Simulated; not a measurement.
Consider the redistribution: `C[SiH2][GaH][NH2]` + `C#[C][GeH2][GaH2]` → `C#[C][GeH2][GaH][NH2]` + `C[SiH2][GaH2]`.

Computed with an electronic-structure code on PBE0-D4/def2-TZVP structures; ΔE is electronic, products minus reactants. CBS: MP2 limit from def2 TZ/QZ plus the TZ coupled-cluster correction, frozen cores. For Ga, Ge outer-core shells are correlated without core-valence functions, which leaves a few kJ/mol of doubt a bond. Scalar relativity is left out up to krypton. One conformer a species, not always the lowest.

`C[SiH2][GaH][NH2]`:

Z-matrix (Å, degrees):
```
C
Si 1 1.882
H 1 1.092 2 110.8
H 1 1.092 2 111.0 3 -120.1
H 1 1.092 2 110.7 3 120.0
Ga 2 2.405 1 113.0 3 -178.2
H 2 1.494 1 109.0 3 -57.2
H 2 1.493 1 109.5 3 58.7
N 6 1.819 2 117.8 1 -133.8
H 6 1.571 2 127.9 1 46.2
H 9 1.006 6 124.2 2 -178.7
H 9 1.006 6 124.0 2 -0.1
```

`C#[C][GeH2][GaH2]`:

```xyz
9

C    -0.088   -2.233   -1.128
C     0.281   -1.376   -0.363
Ge    0.757    0.074    0.785
Ga   -0.787    1.837    0.076
H    -0.400   -3.003   -1.796
H     0.581   -0.416    2.232
H     2.249    0.368    0.549
H    -0.386    2.803   -1.094
H    -2.206    1.946    0.740
```

`C#[C][GeH2][GaH][NH2]`:

```xyz
11

C    -2.677    1.282   -1.280
C    -1.524    1.276   -0.927
Ge    0.280    1.180   -0.316
Ga    0.471   -0.755    1.156
N     1.670   -2.025    0.667
H    -3.694    1.300   -1.598
H     0.585    2.516    0.385
H     1.174    1.090   -1.567
H    -0.339   -1.008    2.470
H     2.232   -1.977   -0.166
H     1.825   -2.879    1.176
```

`C[SiH2][GaH2]`:

```xyz
10

C    -1.455   -0.584    0.413
Si    0.287    0.056    0.714
Ga    1.488    0.662   -1.291
H    -1.944   -0.841    1.355
H    -1.436   -1.477   -0.216
H    -2.063    0.169   -0.093
H     1.080   -0.977    1.446
H     0.233    1.250    1.611
H     0.848    0.527   -2.725
H     2.961    1.216   -1.213
```

| species | CCSD(T)/def2-TZVPP energy (Eh) |
| --- | --- |
| `C[SiH2][GaH][NH2]` | -2310.06126 |
| `C#[C][GeH2][GaH2]` | -4078.06547 |
| `C#[C][GeH2][GaH][NH2]` | -4133.38427 |
| `C[SiH2][GaH2]` | -2254.74288 |

(1) Work out ΔE.

Largest T1 diagnostic among the species: 0.014.

Answers

(1) ΔE = (-4133.38427) + (-2254.74288) − (-2310.06126) − (-4078.06547) = -0.00042 Eh = -1.1 kJ/mol. CCSD(T)/CBS gives -0.5 kJ/mol.

Wall-clock times of runs on species here (9 to 12 atoms): PBE0-D4/def2-TZVPP single point (4 runs), 2.5 to 4.5 s each on 2 to 4 threads, plus one NVIDIA H100 GPU for one of the runs; PBE0-D4/def2-TZVP relaxation (4 runs), 31 s to 2.5 min each on 2 to 4 threads, plus one NVIDIA H100 GPU for one of the runs; CCSD(T)/def2-TZVPP single point (4 runs), 4.3 s to 3.8 min each on 2 to 4 threads, plus one NVIDIA H100 GPU for one of the runs; PBE0-D4/def2-TZVP vibrational analysis (3 runs), 2 to 3.1 min each on 2 to 4 threads. They ran on various AMD EPYC and Arm Neoverse processors. The hosts and some GPUs were shared with other jobs. The program was a development build.
